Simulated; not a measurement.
Values are calculated unless marked as measured or tabulated.
Task: Ionisation of Lr, [Rn] 5f14 7s2 7p1, to Lr+, [Rn] 5f14 7s2, under several functionals. Dirac Kohn-Sham, spin-unpolarised, spherical densities, finite nucleus; open shells fill j = l - 1/2 first; a radial shooting solver on a logarithmic mesh with Libxc functionals. Known Delta-SCF values: Wu-Cohen GGA 4.716 eV; LDA (Slater exchange, Perdew-Zunger correlation) 4.878 eV; revPBE 4.661 eV. What does BP86 give, and what is its highest occupied eigenvalue?

Result: 4.852 eV by Delta-SCF; the 7p1/2 eigenvalue is -2.509 eV. NIST: 4.96 eV (measured).

Beside tabulated values, note that spin-unpolarised runs miss the spin-polarisation part of the exchange energy of open shells.

Cost: 14 timed runs behind this took 0.2 to 0.24 s of wall time each (median 0.22 s), on one thread (processor not recorded).
